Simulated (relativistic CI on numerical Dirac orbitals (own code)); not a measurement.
**Th²⁺: computed level list**

These numbers are calculated, not measured: Dirac-Coulomb-Breit CI, KLI orbitals optimised for each configuration, QED by a radiative potential, valence Slater integrals scaled by 0.85, P86 correlation energy added to each configuration (own radial code, finite nucleus).

Configuration list (outside the closed core [Rn]): 5f 6d, 6d2, 7s2, 5f2, 5f 7p, 6d 7p, 7s 7p, 5f 6f, 6d 7d, 6d 5g, 5f 7d, 5f 6g, 5f 8s, 6d 8p, 6d 8s, 5f 8p, 7s 8s, 7p2, 6d 6f, 6d 9s, 6d 8d, 5f 9s, 6d 7f, 5f 8d, 6f 7s, 5f 7f, 5f 5g, 5g 7s, 6d 6g, 7p 8s, 6g 7s, 6f 7p, 5g2, 6f2, 5g 6g, 6g2. Levels of other configurations are missing.

The lowest level is 6d2 3F_2, with 84 % of that term; Hund's rules for 6d2 give 3F with J = 2, in agreement.

| No. | Configuration | Term | J | E (eV) | % | Next component (%) | Landé g |
| --- | --- | --- | --- | --- | --- | --- | --- |
| 1 | 6d2 | 3F | 2 | 0.0000 | 84 | 9 1D | 0.706 |
| 2 | 5f 6d | 3H° | 4 | 0.3363 | 65 | 32 1G° | 0.874 |
| 3 | 6d2 | 3F | 3 | 0.3421 | 95 | 5 5f2 3F | 1.083 |
| 4 | 5f 6d | 3F° | 2 | 0.5358 | 85 | 13 1D° | 0.714 |
| 5 | 6d2 | 3P | 0 | 0.5958 | 76 | 11 1S |  |
| 6 | 6d2 | 3F | 4 | 0.6277 | 87 | 7 1G | 1.230 |
| 7 | 5f 6d | 1G° | 4 | 0.6686 | 54 | 34 3H° | 0.960 |
| 8 | 6d2 | 1D | 2 | 0.7306 | 45 | 36 3P | 1.174 |
| 9 | 5f 6d | 3H° | 5 | 0.7883 | 100 |  | 1.033 |
| 10 | 5f 6d | 3F° | 3 | 0.8290 | 98 | 1 1F° | 1.082 |
| 11 | 6d2 | 3P | 1 | 0.8356 | 90 | 10 5f2 3P | 1.501 |
| 12 | 5f 6d | 3F° | 4 | 1.1795 | 86 | 12 1G° | 1.215 |
| 13 | 5f 6d | 3H° | 6 | 1.1963 | 100 |  | 1.167 |
| 14 | 6d2 | 3P | 2 | 1.2050 | 53 | 35 1D | 1.287 |
| 15 | 5f 6d | 3G° | 3 | 1.2588 | 91 | 7 1F° | 0.773 |
| 16 | 5f 6d | 1D° | 2 | 1.2608 | 74 | 14 3F° | 0.991 |
| 17 | 6d2 | 1G | 4 | 1.2992 | 80 | 10 5f2 1G | 1.020 |
| 18 | 7s2 | 1S | 0 | 1.4529 | 45 | 38 6d2 1S |  |
| 19 | 5f 6d | 3D° | 1 | 1.5499 | 86 | 6 1P° | 0.581 |
| 20 | 5f 6d | 3G° | 4 | 1.5792 | 98 | 1 1G° | 1.050 |
| 21 | 5f 6d | 3D° | 2 | 1.7930 | 89 | 5 3P° | 1.177 |
| 22 | 5f 6d | 3D° | 3 | 1.8128 | 59 | 34 1F° | 1.185 |
| 23 | 5f 6d | 3P° | 1 | 1.8771 | 85 | 8 3D° | 1.398 |
| 24 | 5f 6d | 3G° | 5 | 1.8811 | 98 | 1 1H° | 1.197 |
| 25 | 5f 6d | 3P° | 0 | 1.8869 | 98 | 2 6d 7p 3P° |  |
| 26 | 5f 6d | 3P° | 2 | 2.1131 | 86 | 8 1D° | 1.449 |
| 27 | 5f 6d | 1F° | 3 | 2.2356 | 56 | 39 3D° | 1.126 |
| 28 | 7s2 | 1S | 0 | 2.6761 | 50 | 31 6d2 1S |  |
| 29 | 5f2 | 3H | 4 | 2.9235 | 96 | 3 1G | 0.807 |
| 30 | 5f 6d | 1P° | 1 | 2.9456 | 83 | 8 3P° | 1.016 |
| 31 | 5f 6d | 1H° | 5 | 3.0114 | 97 | 1 3G° | 1.003 |
| 32 | 5f2 | 3H | 5 | 3.2243 | 100 |  | 1.033 |
| 33 | 5f2 | 3F | 2 | 3.5245 | 91 | 5 6d2 3F | 0.678 |
| 34 | 5f2 | 3H | 6 | 3.5364 | 98 | 1 1I | 1.165 |
| 35 | 5f2 | 3F | 3 | 3.7296 | 95 | 5 6d2 3F | 1.083 |
| 36 | 5f2 | 3F | 4 | 3.7596 | 50 | 40 1G | 1.127 |
| 37 | 5f2 | 1G | 4 | 4.1555 | 46 | 44 3F | 1.115 |
| 38 | 6d 7p | 3F° | 2 | 4.7120 | 70 | 25 1D° | 0.775 |
| 39 | 5f 7p | 3G | 3 | 4.7246 | 64 | 26 1F | 0.847 |
| 40 | 5f2 | 1I | 6 | 4.7362 | 99 | 1 3H | 1.002 |
| 41 | 5f2 | 1D | 2 | 4.7842 | 70 | 12 3P | 1.052 |
| 42 | 5f 7p | 3F | 2 | 4.8258 | 63 | 18 1D | 0.813 |
| 43 | 6d 7p | 3D° | 1 | 4.9990 | 31 | 25 7s 7p 3P° | 1.024 |
| 44 | 5f2 | 3P | 0 | 5.1037 | 88 | 9 6d2 3P |  |
| 45 | 7s 7p | 3P° | 0 | 5.1524 | 91 | 8 6d 7p 3P° |  |

Energies count from the lowest computed level; ° marks odd parity.

The mean weight of the leading LS term, summed over parents, in these 45 levels is 79 %, and that of the leading jj configuration (from the same eigenvectors) 75 %.

Correlation outside the listed configurations is missing or only estimated: errors of thousands of cm⁻¹ between configurations and terms are usual at this charge. Rates and lifetimes follow the computed energies and can be off by large factors. The fine structure of a lone outer electron comes out too small, for d and f at times inverted, and misplaced configurations move strength between like terms. 47 of the 69 excited levels that our extract of the measured tables holds in this range could be paired (the sources list more); they are missed by 2787 cm⁻¹ on average and 9152 at most, and levels without a partner can miss by more. Some levels of the ground configuration have no partner and can miss by 10 % or more. The computed lowest level isn't the tabulated ground level, which NIST ASD gives as 5f 6d 3H°4.

Landé's interval rule says that E(J) − E(J−1) = AJ with one A. For the ground term the intervals give A = 919.9, 575.9 cm⁻¹ for J = 3, 4; the multiplet is regular.

LS names give the leading component of a level, which can be under half, so a name can repeat, a term be missing and a line seem to break the LS rules.

Cost: the calculation behind this took 7.2 s of wall time on one thread (processor not recorded).
